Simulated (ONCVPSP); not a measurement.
# Plane-wave convergence, ONCV potential for osmium

- Element: osmium
- Generator: ONCVPSP 4.0.1
- Type: optimised norm-conserving Vanderbilt (ONCV)
- Functional: PBE
- Relativity: scalar-relativistic
- Frozen core: [Kr] 4d10
- Valence charge: 30
- Reference configuration: 4f14 5s2 5p6 5d6 6s2
- Partial waves: 5s+6s: rc 1.85 bohr, ncon 3, nbas 6, qcut 5.7 1/bohr, 2 projectors; 5p: rc 1.25 bohr, ncon 4, nbas 9, qcut 7.7 1/bohr, 2 projectors, debl 2.6 Ha; 5d: rc 2.40 bohr, ncon 4, nbas 8, qcut 6.4 1/bohr, 3 projectors, debl 3.7 Ha; 4f: rc 0.70 bohr, ncon 5, nbas 10, qcut 21 1/bohr, local
- Local potential: the f channel
- Core correction: Teter function, fcfact 3.5, rcfact 1.55

**Question.** For each optimised wave give the share of its norm inside rc, the residual kinetic energy above qcut (Ha) and the cutoffs (Ha) for errors of 10, 1, 0.1 and 0.01 mHa per electron.

**Answer.**

```csv
wave,norm inside rc,residual KE,10 mHa,1 mHa,0.1 mHa,0.01 mHa
5s,0.984,1.3e-05,5.6,7.3,12.9,20.0
6s,0.117,5.1e-05,4.8,10.6,15.1,35.7
5p,0.624,1.1e-03,22.2,30.9,154.0,183.3
p projector 2,0.099,6.5e-04,19.5,28.3,51.6,147.5
5d,0.805,7.3e-07,11.2,14.2,16.6,18.7
d projector 2,0.182,1.3e-05,13.6,16.6,18.9,21.0
d projector 3,0.115,7.6e-04,16.3,20.0,28.9,60.7
4f,0.762,5.1e-03,209.7,575.1,861.5,939.2
```

The occupied waves need 575 Ha and 861 Ha for 1 and 0.1 mHa. Note: ghosts flagged at negative energy: s at -1345.0 eV, s at -54.1 eV, p at -707.0 eV; GHOST(+) flagged for d at 260.1 eV. A true bound ghost makes a file unfit for plane-wave use. Its largest configuration-test error is -348 meV.

The ONCVPSP run behind this took 4.4 s of wall time on one thread (processor not recorded).
